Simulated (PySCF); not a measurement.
Bonds: Ga1-O2, Ga1-O7, Ga1-O12, O2-C3, O7-C8, O12-C13. C3 carries H4, H5, H6; C8 carries H9, H10, H11; C13 carries H14, H15, H16.

Geometry: PBE0-D3(BJ)/def2-SVP; GIAO shifts from PySCF 2.14.0 with density-fitted response routines, gas phase, non-relativistic, averaged over equivalent atoms.

At PBE0/pcSseg-1 (pcSseg-2 on Ga) (210 basis functions, 75 s wall time on 1 thread of an Arm Neoverse N1, shared host):
```json
{"atoms": "Ga1", "δ (ppm)": "293.7"}
{"atoms": "O2/O7/O12", "δ (ppm)": "23.8"}
{"atoms": "C3/C8/C13", "δ (ppm)": "56.6"}
{"atoms": "H4/H5/H6/H9/H10/H11/H14/H15/H16", "δ (ppm)": "3.85"}
```

References, each an isolated molecule treated in the same way: $^{71}$Ga (σ = 1817.03 ppm) vs [Ga(H2O)6]3+; $^{17}$O (σ = 334.56 ppm) against H2O; $^{13}$C (σ = 184.41 ppm), $^{1}$H (σ = 31.27 ppm) against TMS.

Q: What do these become at PBE/pcSseg-1 (pcSseg-2 on Ga)?

A: 
```
                          atoms  δ at PBE/pcSseg-1 (pcSseg-2 on Ga)  change
                            Ga1                               287.1    -6.6
                      O2/O7/O12                                49.5   +25.7
                      C3/C8/C13                                58.9    +2.3
H4/H5/H6/H9/H10/H11/H14/H15/H16                                4.04   +0.19
```

References, each an isolated molecule treated in the same way: $^{71}$Ga (σ = 1747.17 ppm) against [Ga(H2O)6]3+; $^{17}$O (σ = 334.63 ppm) vs H2O; $^{13}$C (σ = 180.03 ppm), $^{1}$H (σ = 31.20 ppm) vs TMS.

The largest change is at O2/O7/O12 (oxygen bonded to C, Ga). Cost: 210 basis functions, 66 s wall time on 1 thread of an Arm Neoverse N1, shared host.

Relativistic effects, spin–orbit coupling among them, are left out; they matter for Ga and for the light atoms bonded to it. Experimental scales use liquid or dissolved standards, which lie at an offset from isolated H2O (liquid H2O: subtract about 36 ppm).
